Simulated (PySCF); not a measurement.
## [Th(S2)]2+ at several levels of theory

Computed with PySCF 2.14.0 (density fitting, no spin-orbit coupling) at the geometry relaxed with PBE:

```xyz
3
[Th(S2)]2+ (singlet)
Th    0.0000    0.0000   -0.3457
S     1.0862    0.0000    1.8751
S    -1.0862    0.0000    1.8751
```

```
level                                          basis    state  HOMO (eV)  gap (eV)  charge on Th1 (e)  population of f-type functions on Th1 (core shells left out)  dipole about the centre of mass (D)  largest force component (eV/Å)
  PBE   Th Stuttgart RSC 1997 with ECP60, S def2-SVP  singlet     -16.05      1.49               1.50                                                          0.69                                 4.12                            0.01
  PBE  Th Stuttgart RSC 1997 with ECP60, S def2-TZVP  singlet     -15.90      1.47               1.82                                                          0.63                                 3.79                            0.57
  PBE                   Th cc-pVDZ-X2C, S x2c-SVPall  singlet     -16.03      1.47               1.57                                                          0.69                                 4.42                            0.12
```

Charges are Mulliken's, which hang on the basis. The relaxation used the grid (50, 194), these runs (75, 302) or, all-electron (x2c bases, spin-free X2C Hamiltonian), (99, 590).

Question: Order these levels, in the first row's basis, by the HOMO–LUMO gap they give here, smallest first.
A. revPBE
B. TPSS
C. r2SCAN
D. PBE0

Answer: A (1.49 eV), B (1.65 eV), C (1.87 eV), D (3.74 eV).

Question: And their other results?

Answer: 
| level | state | HOMO (eV) | gap (eV) | charge on Th1 (e) | population of f-type functions on Th1 (core shells left out) | dipole about the centre of mass (D) | largest force component (eV/Å) |
| --- | --- | --- | --- | --- | --- | --- | --- |
| PBE0 | singlet | -17.00 | 3.74 | 1.58 | 0.57 | 4.77 | 0.62 |
| revPBE | singlet | -16.00 | 1.49 | 1.53 | 0.70 | 4.19 | 0.18 |
| TPSS | singlet | -16.10 | 1.65 | 1.59 | 0.65 | 4.47 | 0.11 |
| r2SCAN | singlet | -16.18 | 1.87 | 1.62 | 0.64 | 4.78 | 0.20 |

In the first row's basis the gap widens with exact exchange: 1.5 to 1.9 eV for PBE, revPBE, TPSS, r2SCAN (none); 3.7 eV for PBE0 (a fixed share).

Timing: 7 timed runs behind this (inputs of 3 atoms) took 5.3 to 40 s of wall time each (median 8.2 s), on 2 threads of Arm Neoverse V2. The hosts were shared with other jobs, which can slow a run.
